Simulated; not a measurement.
Ionisation ladder of gadolinium, from Gd I to Gd XI. Each ion is in the ground configuration listed by NIST, and IE = E(next ion) - E(this ion). All-electron calculation, Dirac Kohn-Sham, LDA (Slater exchange, Perdew-Wang correlation), spin-unpolarised, spherical densities, point nucleus; open shells fill j = l - 1/2 first. Program: a radial shooting solver on a logarithmic mesh with Libxc functionals.

| species | configuration | E (hartree) | IE, Delta-SCF (eV) | <r> HOMO (bohr) | IE, NIST (eV) | kind | error (eV) |
|---|---|---|---|---|---|---|---|
| Gd I | [Xe] 4f7 5d1 6s2 | -11272.6161 | 6.822 | 2.78 | 6.150 | exp. | +0.672 |
| Gd II | [Xe] 4f7 5d1 6s1 | -11272.3654 | 12.335 | 2.53 | 12.08 | semi-emp. | +0.259 |
| Gd III | [Xe] 4f7 5d1 | -11271.9121 | 20.237 | 2.33 | 20.54 | semi-emp. | -0.303 |
| Gd IV | [Xe] 4f7 | -11271.1684 | 43.199 | 0.858 | 44.4 | semi-emp. | -1.241 |
| Gd V | [Xe] 4f6 | -11269.5809 | 73.000 | 0.798 | - |  | - |
| Gd VI | [Kr] 4d10 4f6 5s2 5p5 | -11266.8982 | 87.712 | 0.785 | 89 | theory | -1.288 |
| Gd VII | [Kr] 4d10 4f6 5s2 5p4 | -11263.6748 | 102.91 | 0.774 | 106 | theory | -3.1 |
| Gd VIII | [Kr] 4d10 4f6 5s2 5p3 | -11259.8928 | 118.55 | 0.763 | 123 | theory | -4.4 |
| Gd IX | [Kr] 4d10 4f6 5s2 5p2 | -11255.5361 | 135.95 | 0.753 | 144 | theory | -8.1 |
| Gd X | [Kr] 4d10 4f5 5s2 5p2 | -11250.5401 | 160.99 | 0.723 | 165 | theory | -4.0 |
| Gd XI | [Kr] 4d10 4f5 5s2 5p1 | -11244.6239 | 178.61 | 0.713 | 183 | theory | -4.4 |

Reference values: NIST Atomic Spectra Database (exp. = measured, semi-emp. = semi-empirical, theory = theoretical value adopted there). Errors are taken from the NIST values before rounding. The ionisation energy per charge of the ion left behind rises most, in proportion, at Gd IV ([Xe] 4f7), from 6.746 to 10.800 eV. Against the entries that are not theoretical the mean signed error is +2.2 % and the largest +10.9 %. Spin polarisation and multiplet splitting are left out, so open shells lie too high by an amount that depends on their filling.

Beside tabulated values, note that spin-unpolarised runs miss the spin-polarisation part of the exchange energy of open shells. No tabulated value is given for the 4+ ions of Nd, Pm and Eu to Yb, where it belongs to another shell than the one emptied here.

Cost: 12 timed runs behind this needed 0.23 to 7 s of wall time each (median 0.26 s), on one thread (processor not recorded).
